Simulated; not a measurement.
The numbers below are computed, except where a source is named.
All-electron atom: Cm+ in [Rn] 5f7 6d2 (not the ground configuration).

Code: a radial shooting solver on a logarithmic mesh with Libxc functionals. Model: scalar-relativistic Kohn-Sham, PBE, spin-polarised, spherical densities, point nucleus; open shells are filled with parallel spins first (spin-orbit coupling, left out, can overturn this in heavy ions).

Energy parts (hartree):
| part | energy |
|---|---|
| total | -31225.6301 |
| kinetic | 37515.6747 |
| electron-nucleus | -79747.5739 |
| Hartree | 11516.5413 |
| exchange-correlation | -510.2723 |

Orbitals (lengths in bohr, moments of r in powers of bohr; r(90%) holds 90 % of the orbital's charge):
orbital  occ.  eigenvalue (hartree)  r(90%)
1s up       1             -4740.307  0.0238
1s down     1             -4740.307  0.0238
2s up       1             -901.2556  0.0840
2s down     1             -901.2538  0.0840
2p up       3             -736.0458  0.0830
2p down     3             -736.0442  0.0830
3s up       1             -230.8931   0.204
3s down     1             -230.8628   0.204
3p up       3             -185.5423   0.215
3p down     3             -185.5102   0.215
3d up       5             -149.0040   0.203
3d down     5             -148.9785   0.203
4s up       1             -60.52495   0.427
4s down     1             -60.50498   0.427
4p up       3             -45.74999   0.467
4p down     3             -45.73354   0.467
4d up       5             -31.85555   0.495
4d down     5             -31.83716   0.495
4f up       7             -17.45820   0.505
4f down     7             -17.42880   0.504
5s up       1             -13.96413   0.865
5s down     1             -13.86690   0.862
5p up       3              -9.31688   0.985
5p down     3              -9.19036   0.981
5d up       5              -4.68143    1.17
5d down     5              -4.52918    1.17
5f up       7              -0.48887    1.96
5f down     0              -0.33053    2.05
6s up       1              -2.29629    1.91
6s down     1              -2.14162    1.92
6p up       3              -1.18501    2.43
6p down     3              -1.05721    2.47
6d up       2              -0.28267    4.40

The highest occupied level is 6d up at -7.692 eV. The configuration is held as typed, so some empty levels lie below it. The density falls to 0.001 e/bohr^3 at r = 4.36 bohr. Summed over all electrons, <r^2> = 70.91 bohr^2, which gives a Langevin (diamagnetic) susceptibility term of -56.2 x 10^-6 cm^3/mol.

The run behind this took 0.44 s (wall time) on one thread (processor not recorded).
